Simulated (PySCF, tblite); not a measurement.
Isomers of C8H16N2, one GFN2-xTB conformer each. Single-point energies are computed at PBE0/pcSseg-1 (PySCF, gas phase, no added dispersion term), electronic only.

| SMILES | GFN2-xTB relative energy (kcal/mol) |
| --- | --- |
| CC/C=N/N=C(CC)CC | 15.2 |
| CC(C)(C)CN1CCC=N1 | 0.0 |

Conformers: `[CH3:1][CH2:2]/[CH:3]=[N:4]/[N:5]=[C:6]([CH2:7][CH3:8])[CH2:9][CH3:10]` with C1–C2–C3–N4 119°, C3–N4–N5–C6 -97°, N5–C6–C7–C8 91°, N5–C6–C9–C10 102°; `[CH3:1][C:2]([CH3:3])([CH3:4])[CH2:5][N:6]1[CH2:7][CH2:8][CH:9]=[N:10]1` with C2–C5–N6–C7 -110°, C5–N6–C7–C8 -159°, N6–C7–C8–C9 10°, C7–C8–C9–N10 -5°, C5–N6–N10–C9 158°.

Problem. What does PBE0/pcSseg-1 give for the same structures?

Solution. 
```
           SMILES  PBE0/pcSseg-1 E (Eh)  PBE0/pcSseg-1 (kcal/mol)  GFN2-xTB (kcal/mol)  point group
CC(C)(C)CN1CCC=N1            -423.39076                       0.0                  0.0           C1
 CC/C=N/N=C(CC)CC            -423.37566                       9.5                 15.2           C1
```

Both levels put the same isomer lowest. As drawn, the lower has a quaternary carbon, which the higher lacks.

Problem. Which frontier levels, dipoles and rotational constants go with these structures?

Solution. 
```json
{"SMILES": "CC(C)(C)CN1CCC=N1", "HOMO (eV, PBE0/pcSseg-1)": "-5.60", "LUMO (eV)": "0.50", "dipole (D)": "2.02", "A, B, C (MHz)": "2846, 792.7, 731.6"}
{"SMILES": "CC/C=N/N=C(CC)CC", "HOMO (eV, PBE0/pcSseg-1)": "-6.55", "LUMO (eV)": "0.10", "dipole (D)": "1.96", "A, B, C (MHz)": "2431, 572.4, 497.8"}
```

Problem. What happens when harmonic zero-point energies from GFN2-xTB frequencies are added?

Solution. 
| SMILES | ZPE (kcal/mol) | electronic (kcal/mol) | with ZPE (kcal/mol) |
| --- | --- | --- | --- |
| CC(C)(C)CN1CCC=N1 | 144.3 | 0.0 | 0.0 |
| CC/C=N/N=C(CC)CC | 142.8 | 9.5 | 8.0 |

The zero-point energies span 1.5 kcal/mol. The order is unchanged.

Wall-clock times with 26 atoms in the input: PBE0/pcSseg-1 NMR shielding in PySCF (2 runs), 59 to 68 s each. They ran on one thread of Arm Neoverse V1 or Arm Neoverse V2. The hosts were shared with other jobs.
